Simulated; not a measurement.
C2H28Sn13⁻, a nanocrystal cut from the lattice of tin (2 of the caps CH3). Charge -1, multiplicity 2. Geometry PBE-D4/def2-SVP, that of the neutral singlet; atoms count from 1.

```xyz
43

Sn    4.735    2.744    1.860
Sn   -0.529   -2.578   -3.802
Sn    2.027    0.203   -1.060
Sn   -1.781    1.438    1.322
Sn    0.881    3.940    4.285
Sn   -4.402   -1.363   -1.477
Sn    3.701    0.211    1.202
Sn    2.775    4.699    2.351
Sn    1.103   -2.418   -1.514
Sn   -2.783   -0.900   -3.730
Sn   -0.397    1.487    3.772
Sn   -3.042   -1.053    0.969
Sn   -0.055    2.077   -0.806
C    -5.224   -3.387   -1.604
C     2.819   -3.765   -1.677
H     5.750    2.608    3.263
H     5.750    3.281    0.556
H    -1.070   -4.219   -4.011
H     0.430   -2.200   -5.201
H     3.007    0.685   -2.419
H    -3.016    2.665    1.390
H     1.669    3.867    5.833
H    -0.330    5.180    4.399
H    -5.794   -3.490   -2.547
H    -4.399   -4.124   -1.590
H    -5.895   -3.568   -0.744
H    -5.730   -0.237   -1.496
H     5.024   -0.885    0.925
H     2.819   -0.413    2.560
H     3.561    6.156    2.882
H     1.958    5.071    0.867
H     3.433   -3.682   -0.760
H     2.459   -4.805   -1.790
H     3.429   -3.486   -2.557
H     0.170   -2.899   -0.127
H    -2.261    0.753   -3.780
H    -3.726   -1.177   -5.165
H     0.784    0.216    3.774
H    -1.507    1.147    5.067
H    -1.839   -2.294    1.130
H    -4.164   -1.281    2.281
H     0.617    3.658   -0.543
H    -0.958    2.138   -2.289
```

In the def2 sets Sn takes a core potential; there is no spin–orbit coupling. Single mean-field runs in def2-SVP are fitted with def2-universal-jkfit. The highest occupied level of the charge -1 doublet lies above zero (up to 0.07 eV). By energy differences its removal costs 0.90 eV (vertical, to the charge 0 singlet, at PBE0-D4/def2-SVP); self-interaction error and the lack of diffuse functions both raise the level.

**Question.** Estimate the Mulliken populations of the heavy atoms from the PBE0/def2-SVP orbitals of the program.

**Answer.** 
| atom | charge (e) | spin (α − β) |
| --- | --- | --- |
| Sn1 | 0.12 | 0.04 |
| Sn2 | 0.10 | 0.04 |
| Sn3 | 0.02 | 0.04 |
| Sn4 | 0.03 | 0.06 |
| Sn5 | 0.11 | 0.06 |
| Sn6 | 0.21 | 0.06 |
| Sn7 | 0.09 | 0.07 |
| Sn8 | 0.10 | 0.01 |
| Sn9 | 0.20 | 0.07 |
| Sn10 | 0.09 | 0.01 |
| Sn11 | 0.09 | 0.09 |
| Sn12 | 0.07 | 0.09 |
| Sn13 | 0.08 | 0.04 |
| C14 | -0.37 | 0.02 |
| C15 | -0.37 | 0.01 |
Mulliken values and Mayer orders depend strongly on the basis.

**Question.** Where does the spin sit?

**Answer.** Summed by element: Sn 0.70, C 0.04, H 0.27, of 1 unpaired in all. Largest on single atoms: Sn11 0.09, Sn12 0.09, Sn7 0.07.

**Question.** And the Mayer bond orders between bonded heavy atoms (over 0.3)?

**Answer.** Sn1–Sn7 0.81 (2.81 Å); Sn1–Sn8 0.86 (2.81 Å); Sn2–Sn9 0.81 (2.81 Å); Sn2–Sn10 0.86 (2.81 Å); Sn3–Sn7 0.79 (2.81 Å); Sn3–Sn9 0.80 (2.82 Å); Sn3–Sn13 0.82 (2.81 Å); Sn4–Sn11 0.76 (2.81 Å); Sn4–Sn12 0.76 (2.81 Å); Sn4–Sn13 0.81 (2.81 Å); Sn5–Sn8 0.85 (2.81 Å); Sn5–Sn11 0.78 (2.81 Å); Sn6–Sn10 0.85 (2.81 Å); Sn6–Sn12 0.81 (2.82 Å); Sn6–C14 0.93 (2.19 Å); Sn9–C15 0.94 (2.19 Å).
